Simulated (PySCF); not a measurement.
A structure optimised at PBE-D3(BJ)/def2-SVP, used in a PySCF frequency run:

```xyz
5

F     -0.6616     1.9508     0.0000
Ge    -0.4069     0.2291     0.0000
Cl    -1.3407    -0.5587     1.7600
Cl    -1.3407    -0.5587    -1.7600
Br     1.8445    -0.1684     0.0000
```

Write its SMILES, formula and point group.

[F][Ge]([Cl])([Cl])[Br], BrCl2FGe, Cs

What are its rotational constants (standard atomic weights)?

1.5788, 0.97243, 0.79108 GHz
